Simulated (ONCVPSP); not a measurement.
## Cutoff test, Pt (Z = 78), ONCV

```
Element                 : Pt (Z = 78)
Generator               : ONCVPSP 4.0.1
Type                    : optimised norm-conserving Vanderbilt (ONCV)
Functional              : LDA (Perdew-Zunger)
Relativity              : non-relativistic
Frozen core             : [Kr] 4d10 4f14
Valence charge          : 18
Reference configuration : 5s2 5p6 5d9 (charge +1)
Partial waves           : 5s: rc 1.20 bohr, ncon 5, nbas 8, qcut 4.7 1/bohr, 1 projector; 5p: rc 1.10 bohr, ncon 4, nbas 8, qcut 7.9 1/bohr, 1 projector; 5d: rc 2.25 bohr, ncon 4, nbas 9, qcut 6.3 1/bohr, 1 projector; f scattering state at 0.44 Ha: rc 1.90 bohr, ncon 3, nbas 6, qcut 5.1 1/bohr, 2 projectors, debl 0.5 Ha
Local potential         : polynomial inside 0.75 bohr (lpopt 2, dvloc0 2 Ha)
Core correction         : Teter function, fcfact 2.75, rcfact 1.7
```

Task: For each optimised wave give the share of its norm inside rc, the residual kinetic energy above qcut (Ha) and the cutoffs (Ha) for errors of 10, 1, 0.1 and 0.01 mHa per electron.

Result:

| wave | norm inside rc | residual KE | 10 mHa | 1 mHa | 0.1 mHa | 0.01 mHa |
| --- | --- | --- | --- | --- | --- | --- |
| 5s | 0.701 | 2.4e-01 | 87.2 | 109.9 | 124.2 | 139.6 |
| 5p | 0.484 | 3.4e-03 | 26.9 | 54.5 | 153.1 | 176.7 |
| 5d | 0.842 | 8.2e-06 | 12.5 | 15.3 | 17.5 | 20.4 |
| f projector 1 | 0.092 | 5.8e-04 | 7.7 | 11.9 | 33.6 | 56.1 |
| f projector 2 | 0.150 | 1.8e-03 | 9.9 | 13.9 | 26.5 | 64.1 |

The occupied waves need 110 Ha and 153 Ha for 1 and 0.1 mHa. Note: ghosts flagged at negative energy: s at -141.2 eV, f at -34.2 eV; no localised positive-energy state flagged. A true bound ghost makes a file unfit for plane-wave use. 2 of 4 tests not solved or not reliable.

Time and hardware: the ONCVPSP run behind this needed 2.2 s of wall time on one thread (processor not recorded).
